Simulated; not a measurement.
Basis-set extrapolation for CH₅ClFNOSi (`CN[Si](O)(F)Cl`) (PBE0-D4/def2-TZVP geometry, frozen core). Multiplicity 1, RHF reference.

|  | def2-TZVPP | def2-QZVPP |
| --- | --- | --- |
| HF | -1018.327861 | -1018.363482 |
| MP2 correlation | -1.175380 | -1.275744 |
| CCSD(T) correlation | -1.257835 | not run |

Energies in hartree. Use E(X) = E(∞) + A·exp(−7.88·√X) for Hartree–Fock and E(X) = E(∞) + B·X^(−2.97) for correlation, with X = 3 and 4, and add CCSD(T) minus MP2 of the smaller set to the MP2 limit.

Problem. What is the CCSD(T) energy at the basis-set limit?

Solution. HF limit: -1018.363482 + (-0.035621) × 0.13774 = -1018.36839. MP2 limit: -1.275744 + (-0.100364) × 0.74074 = -1.35009. Higher-order term: -1.257835 − (-1.175380) = -0.08245. Total: -1019.80093 hartree, 135.1 kcal/mol below CCSD(T)/def2-TZVPP.

Wall-clock times of runs on this molecule (11 atoms): PBE0-D4/def2-TZVPP single point, 3.5 s; CCSD(T)/def2-TZVPP single point, 4.9 min. They ran on 4 threads of Arm Neoverse V2. The hosts were shared with other jobs. The program was a development build.
